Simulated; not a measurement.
System: CH5AlO, charge 0, singlet. CH5AlO (SMILES C[O][AlH2]).
B3LYP-D3(BJ)/def2-TZVP minimum from the program:
```
O
C 1 1.4073
H 2 1.0935 1 109.88
H 2 1.0935 3 108.06 1 119.88
H 2 1.0962 3 108.27 4 117.06
Al 1 1.6892 2 134.97 3 -120.61
H 6 1.5710 1 116.28 2 -180.00
H 6 1.5795 7 124.86 1 180.00
```

Total energies in cc-pV(D+d)Z, 18 correlated electrons, 7 frozen orbitals. Radicals and triplets start from unrestricted determinants; spin-orbit coupling is neglected. Correlated methods leave the cores frozen. No relativity.

| method | program | energy (Eh) | minus CCSDT(Q) (mEh) |
|---|---|---|---|
| HF | unnamed code | -357.59381 | 445.93 |
| MP2 | unnamed code | -357.99195 | 47.79 |
| CCSD | unnamed code | -358.02819 | 11.55 |
| CCSD(T) | unnamed code | -358.03813 | 1.61 |
| CCSDT(Q) | unnamed code | -358.03974 | 0.00 |

Rough core times of the program's runs on a shared machine: CCSD(T) under 20 s, CCSDT(Q) 4 min.
